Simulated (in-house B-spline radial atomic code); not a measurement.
Np⁴⁶⁺: [Kr] 4d10 4f1

Method: Dirac-Hartree-Fock, average of configuration, Fermi nucleus of rms radius 5.74355 fm. Calculated with a B-spline radial code for spherical atoms.

Z_r = [3n² - l(l+1)]/(2<r>); Z_e = n√(-2ε); the last column is Slater's effective charge. Values are occupation-weighted means over j. An effective charge above Z reflects the relativistic contraction of the inner shells.

```tsv
shell	electrons	ε (eV)	<r> (bohr)	Z_r	Z_e	Slater
1s	2	-121640	0.01344	111.61	94.55	92.70
2s	2	-24706	0.05559	107.93	85.23	88.85
2p	6	-21184	0.05189	96.36	78.92	88.85
3s	2	-7878.4	0.1438	93.89	72.19	81.75
3p	6	-6868.1	0.1469	85.07	67.40	81.75
3d	10	-5856.2	0.1349	77.83	62.24	71.85
4s	2	-3397.2	0.2977	80.61	63.21	65.25
4p	6	-3030.7	0.3124	73.63	59.70	65.25
4d	10	-2628.9	0.3159	66.48	55.60	53.85
4f	1	-2298.2	0.2925	61.55	51.99	47.00
```

The least bound orbital is 4f7/2 at -2291 eV, while the most diffuse is 4p3/2 (<r> = 0.3216 bohr against 0.2939 bohr): energy order and size order differ.

Spin-orbit splittings of the orbital energies (j = l + 1/2 above j = l - 1/2 when positive): 2p 4043 eV, 3p 958.4 eV, 3d 191.9 eV, 4p 294.9 eV, 4d 58.02 eV, 4f 16.83 eV.

For the 1s electron the small component carries 13.1 % of the norm, the zero-frequency Breit interaction raises the level by 530.3 eV, self-energy by 365.8 eV, and vacuum polarisation lowers it by 92.7 eV.

The density falls to 0.001 bohr⁻³ at 0.9061 bohr; Σ<r²> = 2.5429 bohr² gives, by the non-relativistic formula and without the paramagnetism of open shells, a Langevin diamagnetic susceptibility of -2.014×10⁻⁶ cm³/mol.

Time and hardware: a run of the calculation behind this took 1.4 s of wall time on one thread (processor not recorded).
